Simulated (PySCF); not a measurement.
**How methods differ on the fine-structure interval of At⁷²⁺**

At⁷²⁺ [Ne] 3s2 3p1 [3p1/2^1, M_J = 1/2] → At⁷²⁺ [Ne] 3s2 3p1 [3p3/2^1, M_J = 3/2], as a difference of total energies. Computed with PySCF 2.14 in an even-tempered Gaussian basis (17 s from 27 bohr⁻², ratio 2.4; 14 p from 35 bohr⁻², ratio 2.4; 4 d from 110 bohr⁻², ratio 2.6; 4 f from 170 bohr⁻², ratio 2.6), with the two-component X2C-1e Hamiltonian. Correlated levels: 1s2 frozen; the 44 highest virtual spinors dropped. "Screened" scales the spin-orbit matrix elements by Boettger's factors to mimic the two-electron term; Breit and QED terms are absent.

```
                    method  fine-structure interval (cm⁻¹)
 GHF (screened spin-orbit)                         5802700
GMP2 (screened spin-orbit)                         5794000
     GHF (bare spin-orbit)                         5964900
```
